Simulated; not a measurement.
CH9GePSi, SMILES `[SiH3][CH2][GeH2][PH2]`. The species carries charge 0 and has multiplicity 1.

```xyz
13

Si    0.033   -2.055    0.765
C    -0.586   -0.460    0.012
Ge    0.788    0.932   -0.125
P     0.019    2.910   -1.073
H     0.546   -1.806    2.139
H    -1.049   -3.074    0.845
H     1.143   -2.611   -0.056
H    -0.974   -0.651   -0.993
H    -1.411   -0.062    0.610
H     1.956    0.425   -0.992
H     1.328    1.268    1.278
H    -1.152    2.942   -0.268
H    -0.641    2.243   -2.141
```

(1) What are the harmonic wavenumbers in cm⁻¹ at PBE0-D4/def2-TZVP (finite differences of forces, unscaled)? (Best estimate.)

(2) Is this a minimum?

(3) Give the ideal-gas thermochemistry at 298.15 K and 1 bar (rigid rotor, harmonic oscillator; point group Cs, symmetry number 1).

(4) And at 400, 500, 600, 800 and 1000 K?

(5) Rotational constants (cm⁻¹)?

## Answers

(1) The calculation gave: 29, 87, 111, 129, 169, 365, 373, 475, 505, 584, 603, 701, 747, 762, 770, 814, 864, 933, 946, 951, 1024, 1059, 1093, 1394, 2134, 2140, 2213, 2221, 2223, 2400, 2410, 3067, 3126.

(2) Yes, all 33 modes are real.

(3) Zero-point energy 223.8 kJ/mol; H(298) − E = 249.2 kJ/mol; entropy 392.1 J/(mol·K), of which translation 171.6, rotation 117.0, vibration 103.5; G(298) − E = 132.3 kJ/mol. Modes under 100 cm⁻¹ are hindered rotations or soft bends, so the harmonic entropy is rough.

(4) 
| T (K) | H − E (kJ/mol) | S (J/mol/K) | G − E (kJ/mol) |
| --- | --- | --- | --- |
| 400 | 264.3 | 435.4 | 90.1 |
| 500 | 281.5 | 473.9 | 44.6 |
| 600 | 300.7 | 508.8 | -4.6 |
| 800 | 343.5 | 570.2 | -112.6 |
| 1000 | 390.9 | 622.9 | -232.1 |

(5) 0.3004, 0.0345, 0.0321.

Wall times of runs on this molecule (13 atoms): PBE0-D4/def2-TZVP relaxation, 27 s; PBE0-D4/def2-TZVP vibrational analysis, 3 min. They ran on 4 threads of virtual AMD Turin. The hosts were shared, so the times are rough. The program was a development build.
